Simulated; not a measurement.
Reactions of ClGaH₂O (`[OH][GaH][Cl]`).

Gas-phase electronic energies from the program, PBE0-D4/def2-TZVP geometries. CCSD(T)/CBS adds triple-zeta CCSD(T) − MP2 to the extrapolated MP2 energy (def2 sets, frozen cores). This one scheme is used for every species, atoms too. No spin–orbit coupling; open shells (•) take unrestricted orbitals. Spin–orbit coupling would lower the free atoms: a little for Cl. def2 core potentials past Kr. Bonds to Br, Ga, Sb, Se are less sure, by a few kJ/mol each and by 10 to 20 or more in all where they break to atoms, as the def2 sets lack core-valence functions. Scalar relativity is left out up to krypton. Each species was taken in one conformer, which may not be the lowest. Close contacts that the SMILES don't draw, and that count in the energies: H···Ga 2.02 Å in `CB[CH2][SbH][GaH][OH]`.

```json
{"reaction": "`[OH][GaH][Cl]` + H₂S → `[OH][GaH][SH]` + HCl", "MP2/CBS(def2) (kJ/mol)": "30"}
{"reaction": "`[OH][GaH][Cl]` + `NCN` → `NC[NH][GaH][Cl]` + H₂O", "MP2/CBS(def2) (kJ/mol)": "5"}
{"reaction": "`[OH][GaH][Cl]` + HBr → `[OH][GaH][Br]` + HCl", "MP2/CBS(def2) (kJ/mol)": "-12"}
{"reaction": "`[OH][GaH][Cl]` + `[CH3]`• → `[OH][Ga][Cl]`• + CH₄", "MP2/CBS(def2) (kJ/mol)": "-114"}
{"reaction": "`[OH][GaH][Cl]` + `F[C](F)F`• → `[OH][Ga][Cl]`• + trifluoromethane", "MP2/CBS(def2) (kJ/mol)": "-119"}
{"reaction": "`[OH][GaH][Cl]` + `F[C](F)F`• → `[O][GaH][Cl]`• + trifluoromethane", "MP2/CBS(def2) (kJ/mol)": "81"}
{"reaction": "`[OH][GaH][Cl]` + H₂O → `[OH][GaH][OH]` + HCl", "MP2/CBS(def2) (kJ/mol)": "64"}
{"reaction": "`[OH][GaH][Cl]` + Cl• → `[O][GaH][Cl]`• + HCl", "MP2/CBS(def2) (kJ/mol)": "103"}
{"reaction": "`[OH][GaH][Cl]` + `[SiH3][SeH]` → `[SiH3][Se][GaH][Cl]` + H₂O", "MP2/CBS(def2) (kJ/mol)": "-55"}
{"reaction": "`[OH][GaH][Cl]` + `CB[CH2][SbH2]` → `CB[CH2][SbH][GaH][OH]` + HCl", "MP2/CBS(def2) (kJ/mol)": "12"}
```

Question: Give the CCSD(T)/CBS values in the same order. (An estimate is asked.)

Answer: Computed: 31, 7, -11, -106, -113, 54, 63, 83, -51, 22 kJ/mol.

Largest T1 diagnostic: 0.015, for `[OH][Ga][Cl]`•.

Wall times of runs on species here (2 to 15 atoms): PBE0-D4/def2-TZVP relaxation (20 runs), 0.6 to 63 s each on 2 to 4 threads, plus one NVIDIA H100 GPU for 2 of the runs; PBE0-D4/def2-TZVP vibrational analysis (17 runs), 0.8 s to 3.1 min each on 2 to 4 threads, plus one NVIDIA H100 GPU for one of the runs. They ran on various AMD EPYC, Arm Neoverse and Intel Xeon processors (where recorded). Some hosts and some GPUs were shared, and the program was a development build.
